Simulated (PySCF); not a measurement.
The aim was a calculation of CH₅InO (SMILES [CH3][InH][OH]), singlet, at a GFN2-xTB geometry (such geometries of metal compounds can be far from the true shape) (all electrons, no relativity) with CASSCF(8,9)/STO-3G (PySCF).

PySCF was given this input:
```python
from pyscf import gto, scf, mcscf
import numpy

mol = gto.M(
    atom='''
In   -0.210068   -0.164095   -0.133819
H    -1.375065   -1.279275   -0.774975
C     0.406800    1.911988   -0.534761
H     0.857599    1.995756   -1.519972
H     1.143409    2.106356    0.241041
H    -0.432129    2.597317   -0.451358
O     0.862691   -0.884386    1.327399
H     0.757187   -1.776317    1.651779
''',
    basis='sto-3g',
    charge=0,
    spin=0,
    verbose=4,
)

mf = scf.RHF(mol)
mf.kernel()
mc = mcscf.CASSCF(mf, 43, 8)
mc.fix_spin_(ss=0.0)
mc.kernel()
occ = numpy.linalg.eigvalsh(mc.fcisolver.make_rdm1(mc.ci, mc.ncas, mc.nelecas))[::-1]
ss = mc.fcisolver.spin_square(mc.ci, mc.ncas, mc.nelecas)[0]
print('natural occupations', occ.round(4), ' <S^2>', round(ss, 4))
```

The log (banner, timings and long lists left out):

```

******** <class 'pyscf.scf.hf.RHF'> ********
method = RHF
initial guess = minao
damping factor = 0
level_shift factor = 0
DIIS = <class 'pyscf.scf.diis.CDIIS'>
diis_start_cycle = 1
diis_space = 8
diis_damp = 0
SCF conv_tol = 1e-09
SCF conv_tol_grad = None
SCF max_cycles = 50
direct_scf = True
direct_scf_tol = 1e-13
Set gradient conv threshold to 3.16228e-05
Initial guess from minao.
init E= -5781.41525248943
  HOMO = -0.532532720244516  LUMO = -0.221659391924843  gap/eV = 8.45929
cycle= 1 E= -5796.87653396302  delta_E= -15.5  |g|= 0.588  |ddm|= 3.16
  HOMO = -0.103885637132979  LUMO = 0.290948306775043  gap/eV = 10.74398
cycle= 2 E= -5797.01287470884  delta_E= -0.136  |g|= 0.191  |ddm|= 1.16
  HOMO = -0.276357211743763  LUMO = 0.25254419790584  gap/eV = 14.39214
cycle= 3 E= -5797.02764127224  delta_E= -0.0148  |g|= 0.0461  |ddm|= 0.346
  HOMO = -0.27874438415107  LUMO = 0.238847826869142  gap/eV = 14.08440
cycle= 4 E= -5797.02870473816  delta_E= -0.00106  |g|= 0.00731  |ddm|= 0.0892
  HOMO = -0.27973182411829  LUMO = 0.237897443544553  gap/eV = 14.08541
cycle= 5 E= -5797.02875573708  delta_E= -5.1e-05  |g|= 0.00178  |ddm|= 0.0235
  HOMO = -0.279490576638628  LUMO = 0.237773964405176  gap/eV = 14.07549
cycle= 6 E= -5797.02876023219  delta_E= -4.5e-06  |g|= 0.000418  |ddm|= 0.00794
  HOMO = -0.279372347357018  LUMO = 0.237771191310137  gap/eV = 14.07219
cycle= 7 E= -5797.02876048481  delta_E= -2.53e-07  |g|= 9.66e-05  |ddm|= 0.00202
  HOMO = -0.279350694392684  LUMO = 0.237778136219158  gap/eV = 14.07179
cycle= 8 E= -5797.02876049746  delta_E= -1.26e-08  |g|= 1.32e-05  |ddm|= 0.000497
  HOMO = -0.279346785330408  LUMO = 0.237778122205969  gap/eV = 14.07169
cycle= 9 E= -5797.02876049764  delta_E= -1.78e-10  |g|= 2.61e-06  |ddm|= 5.84e-05
  HOMO = -0.279347074077045  LUMO = 0.237777983803174  gap/eV = 14.07169
Extra cycle  E= -5797.02876049765  delta_E= -1.18e-11  |g|= 1.16e-06  |ddm|= 5.85e-06
converged SCF energy = -5797.02876049765
Traceback (most recent call last):
  File "input.py", line 25, in <module>
  File "site-packages/pyscf/mcscf/mc1step.py", line 870, in kernel
  File "site-packages/pyscf/mcscf/casci.py", line 878, in check_sanity
AssertionError
```

**Question.** Why isn't this the intended calculation, and what should change?

**Answer.** The active space reaches past the basis. The run stops with an error: `AssertionError`. Mend: 9 orbitals.
```diff
 mf.kernel()
-mc = mcscf.CASSCF(mf, 43, 8)
+mc = mcscf.CASSCF(mf, 9, 8)
 mc.fix_spin_(ss=0.0)
```
The mended run converges to -5797.08875 Eh.
